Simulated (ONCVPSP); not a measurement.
Pseudopotential generation for ruthenium: ONCV, LDA (Perdew-Wang 92), fully relativistic.

Ru (Z = 44), optimised norm-conserving Vanderbilt (ONCV), made with ONCVPSP 4.0.1 (LDA (Perdew-Wang 92), fully relativistic). Core [Ar] 3d10, reference 4s2 4p6 4d7 5s1. Waves: 4s+5s: rc 2.00 bohr, ncon 5, nbas 10, qcut 4.7 1/bohr, 2 projectors; 4p: rc 1.10 bohr, ncon 4, nbas 6, qcut 6.8 1/bohr, 1 projector; 4d: rc 1.75 bohr, ncon 5, nbas 9, qcut 10.8 1/bohr, 1 projector. Local part: polynomial inside 0.85 bohr (lpopt 5, dvloc0 0 Ha). Core correction: polynomial model core, fcfact 0.45.

Open shells are filled in proportion to 2j + 1.

All-electron outer shells of the reference configuration (LDA (PZ), scalar-relativistic, ld1.x):

```
shell  level (eV)  outermost node (bohr)  outermost maximum (bohr)
   3d     -273.50                      –                      0.30
   4s      -76.44                   0.48                      0.91
   4p      -46.53                   0.49                      0.98
   4d       -5.40                   0.48                      1.21
   5s       -4.52                   1.24                      2.73
```

(1) Estimate the cutoffs (Ha) at which the residual kinetic energy of the hardest occupied pseudo-wave falls to 1 and 0.1 mHa per electron.

(2) What does a ghost test show?

(3) Which valence shell sets the plane-wave cutoff?

## Answers

(1) 69 Ha and 83 Ha.

(2) Ghosts flagged at negative energy: s at -1.05 eV; no localised positive-energy state flagged. A true bound ghost makes a file unfit for plane-wave use.

(3) 4p: 69 Ha for 1 mHa per electron, against 25 Ha for 4d.

Its largest configuration-test error is +57 meV (4s2 4p6 4d6 5s1 5p1). 2 of 4 tests not solved or not reliable.

Time and hardware: the ONCVPSP run behind this needed 4.9 s of wall time on one thread (processor not recorded).
